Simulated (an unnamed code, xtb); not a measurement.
## Two structures of CHBFIn

Structure X is a singlet given by its coordinates and structure Y is a singlet given by its coordinates. Both are isolated molecules in the gas phase, relaxed with PBE0-D3(BJ)/def2-SVP.

X (Å):

```xyz
5

C    -0.2652    0.9786    0.1006
B    -1.0837    0.4496    1.0626
F    -3.6519    3.2676   -0.0754
In   -2.4630    1.8699    0.5379
H     0.5597    1.1931   -0.5731
```

Close contacts (Å): C1–B2 1.37, C1–In4 2.41, B2–In4 2.05, F3–In4 1.93, C1–H5 1.09.

Y (Å):

```yaml
atoms:
  - { symbol: C, position_ang: [0.5816, -0.7623, -0.5401] }
  - { symbol: B, position_ang: [-0.4496, -0.7592, 0.2996] }
  - { symbol: F, position_ang: [1.5900, -0.7744, -1.3591] }
  - { symbol: In, position_ang: [-0.1998, 1.6422, -0.4431] }
  - { symbol: H, position_ang: [-1.3737, -0.7437, 1.0492] }
```

Close contacts (Å): C1–B2 1.33, C1–F3 1.30, C1–In4 2.53, B2–In4 2.53, B2–H5 1.19.

Problem. Estimate E(Y) − E(X) at the level CCSD(T)/def2-TZVPP.

Solution. Too close to call at this level: CCSD(T)/def2-TZVPP gives E(Y) − E(X) = +0.68 kJ/mol.

Level by level:

| level | geometry | E(Y) − E(X) (kJ/mol) | departure from the last row (kJ/mol) | job, with rough time for the two |
| --- | --- | --- | --- | --- |
| PBE0-D3(BJ)/def2-SVP | PBE0-D3(BJ)/def2-SVP | −52.05 | −52.73 | optimisation, 2.1 min |
| HF/def2-TZVPP | PBE0-D3(BJ)/def2-SVP | −33.50 | −34.18 | part of the CCSD(T) run |
| MP2/def2-TZVPP | PBE0-D3(BJ)/def2-SVP | +2.32 | +1.63 | part of the CCSD(T) run |
| CCSD(T)/def2-TZVPP | PBE0-D3(BJ)/def2-SVP | +0.68 |  | single point, 3.4 min |

The largest departure from CCSD(T)/def2-TZVPP is that of PBE0-D3(BJ)/def2-SVP, 52.73 kJ/mol. Levels run at GFN2-xTB geometries aren't shown.

With harmonic frequencies from PBE0-D3(BJ)/def2-SVP (ideal gas, rigid rotor, one conformer each, 298.15 K, 1 atm): the zero-point term adds −2.03 kJ/mol; ΔH is −1.08 and ΔG −2.99 kJ/mol.

The T1 diagnostic of structure X is large, so the coupled-cluster value is less sure. The correlated steps freeze 7 core orbitals; the filled d shell of In is correlated, in a basis made for valence electrons. Atoms past krypton carry core potentials in the def2 sets and no spin–orbit term is included. Codes used: unnamed code; the last row on 1 thread of Intel(R) Xeon(R) Processor @ 2.50GHz (Skylake/Cascade Lake) on a shared host.
